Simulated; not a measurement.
Consider the ligand exchange at the Si–C bond: `[SiH3][CH2][AlH][Br]` + `[NH2][Sn][OH]` → `[NH2][Sn][O][SiH3]` + `[CH3][AlH][Br]`.

Isolated molecules relaxed with PBE0-D4/def2-TZVP; ΔE leaves out vibrations. CBS: MP2 limit from def2 TZ/QZ plus the TZ coupled-cluster correction, frozen cores. DFT in def2-TZVPP. B3LYP here is the variant with VWN-RPA as its local correlation; programs differ in this. def2 core potentials past Kr. For Br, Sn outer-core shells are correlated without core-valence functions, which leaves a few kJ/mol of doubt a bond. Scalar relativity is left out up to krypton. Each species was taken in one conformer, which may not be the lowest.

```json
{"level": "r2SCAN-D4", "ΔE (kJ/mol)": "-98.0", "difference from CCSD(T)/CBS": "2.3"}
{"level": "PBE0-D4", "ΔE (kJ/mol)": "-92.1", "difference from CCSD(T)/CBS": "8.2"}
{"level": "B3LYP-D4", "ΔE (kJ/mol)": "-105.0", "difference from CCSD(T)/CBS": "-4.7"}
{"level": "ωB97X-V", "ΔE (kJ/mol)": "-99.5", "difference from CCSD(T)/CBS": "0.8"}
{"level": "ωB97M-V", "ΔE (kJ/mol)": "-99.0", "difference from CCSD(T)/CBS": "1.3"}
{"level": "PBE", "ΔE (kJ/mol)": "-87.2", "difference from CCSD(T)/CBS": "13.1"}
{"level": "r2SCAN", "ΔE (kJ/mol)": "-98.0", "difference from CCSD(T)/CBS": "2.3"}
{"level": "PBE0", "ΔE (kJ/mol)": "-91.9", "difference from CCSD(T)/CBS": "8.4"}
{"level": "B3LYP", "ΔE (kJ/mol)": "-104.6", "difference from CCSD(T)/CBS": "-4.3"}
{"level": "HF/def2-TZVPP", "ΔE (kJ/mol)": "-120.9", "difference from CCSD(T)/CBS": "-20.6"}
{"level": "SCS-MP2/def2-TZVPP", "ΔE (kJ/mol)": "-105.6", "difference from CCSD(T)/CBS": "-5.3"}
{"level": "CCSD/def2-TZVPP", "ΔE (kJ/mol)": "-103.3", "difference from CCSD(T)/CBS": "-3.0"}
{"level": "CCSD(T)/def2-TZVPP", "ΔE (kJ/mol)": "-100.8", "difference from CCSD(T)/CBS": "-0.5"}
{"level": "SCS-MP2/def2-QZVPP", "ΔE (kJ/mol)": "-105.8", "difference from CCSD(T)/CBS": "-5.5"}
{"level": "HF/CBS(def2)", "ΔE (kJ/mol)": "-122.6", "difference from CCSD(T)/CBS": "-22.3"}
{"level": "CCSD/CBS(def2)", "ΔE (kJ/mol)": "-102.8", "difference from CCSD(T)/CBS": "-2.5"}
{"level": "CCSD(T)/CBS", "ΔE (kJ/mol)": "-100.3", "difference from CCSD(T)/CBS": "0"}
```

Largest T1 diagnostic among the species: 0.017.

From PBE to PBE0 (25 % exact exchange), in def2-TZVPP and without D4, ΔE moves by −4.7 kJ/mol. In def2-TZVPP, CCSD(T) changes the Hartree–Fock value by +20.2 kJ/mol (the triples alone add +2.6 kJ/mol) and MP2 changes it by +19.6 kJ/mol.

CCSD(T)/CBS has its own doubt, a few kJ/mol and more with outer-core shells, so smaller differences from it don't rank the levels.

Wall times of runs on species here (6 to 10 atoms): PBE0-D4/def2-TZVPP single point (4 runs), 0.95 to 3.6 s each on 2 to 4 threads; r2SCAN-D4/def2-TZVPP single point (4 runs), 1.6 to 6 s each on 2 to 4 threads; wB97X-V/def2-TZVPP single point (4 runs), 2.9 to 9.5 s each on 2 to 4 threads; CCSD(T)/def2-QZVPP single point, 13 s on one NVIDIA H100 GPU, with 2 threads; PBE0-D4/def2-TZVP relaxation (4 runs), 8.5 to 60 s each on 2 to 4 threads; CCSD(T)/def2-TZVPP single point (4 runs), 3.7 s to 2.7 min each on 2 to 4 threads, plus one NVIDIA H100 GPU for one of the runs. They ran on various AMD EPYC and Arm Neoverse processors. The hosts and some GPUs were shared, and the program was a development build.
